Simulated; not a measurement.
Pb4+, 78 electrons, occupied as [Xe] 4f14 5d8 6d2 (not the ground configuration). Calculated with a radial shooting solver on a logarithmic mesh with Libxc functionals: Dirac Kohn-Sham, SOGGA, spin-unpolarised, spherical densities, finite nucleus; open shells fill j = l - 1/2 first; Fermi nuclear charge, rms radius 5.5012 fm.

Unscreened Slater integrals over Kohn-Sham orbitals (cm^-1). Large and small components are both included. Empty in this configuration: 6s1/2.

| integral | value |
|---|---|
| F0(6d3/2,6d3/2) | 65262 |
| F2(6d3/2,6d3/2) | 35992 |
| F0(6d3/2,5d5/2) | 81471 |
| F2(6d3/2,5d5/2) | 21633 |
| G2(6d3/2,5d5/2) | 6070.3 |
| G4(6d3/2,5d5/2) | 5178.7 |
| F0(6d3/2,5d3/2) | 81744 |
| F2(6d3/2,5d3/2) | 21127 |
| G0(6d3/2,5d3/2) | 4599.1 |
| G2(6d3/2,5d3/2) | 6059.9 |
| F0(6d3/2,5p3/2) | 83403 |
| F2(6d3/2,5p3/2) | 18115 |
| G1(6d3/2,5p3/2) | 7756.9 |
| G3(6d3/2,5p3/2) | 5916.7 |
| F0(6d3/2,6s1/2) | 76000 |
| G2(6d3/2,6s1/2) | 20040 |
| F0(5d5/2,5d5/2) | 162130 |
| F2(5d5/2,5d5/2) | 86040 |
| F4(5d5/2,5d5/2) | 58001 |
| F0(5d5/2,5d3/2) | 164320 |
| F2(5d5/2,5d3/2) | 87108 |
| G2(5d5/2,5d3/2) | 86966 |
| G4(5d5/2,5d3/2) | 58638 |
| F0(5d5/2,5p3/2) | 177570 |
| F2(5d5/2,5p3/2) | 91821 |
| G1(5d5/2,5p3/2) | 113510 |
| G3(5d5/2,5p3/2) | 71078 |
| F0(5d5/2,6s1/2) | 119440 |
| G2(5d5/2,6s1/2) | 25744 |
| F0(5d3/2,5d3/2) | 166630 |
| F2(5d3/2,5d3/2) | 88367 |
| F0(5d3/2,5p3/2) | 180630 |
| F2(5d3/2,5p3/2) | 94269 |
| G1(5d3/2,5p3/2) | 118000 |
| G3(5d3/2,5p3/2) | 73898 |
| F0(5d3/2,6s1/2) | 120130 |
| G2(5d3/2,6s1/2) | 23809 |
| F0(5p3/2,5p3/2) | 199630 |
| F2(5p3/2,5p3/2) | 107990 |
| F0(5p3/2,6s1/2) | 124180 |
| G1(5p3/2,6s1/2) | 12017 |
| F0(6s1/2,6s1/2) | 102710 |

The calculation behind this needed 0.19 s on one thread (processor not recorded).
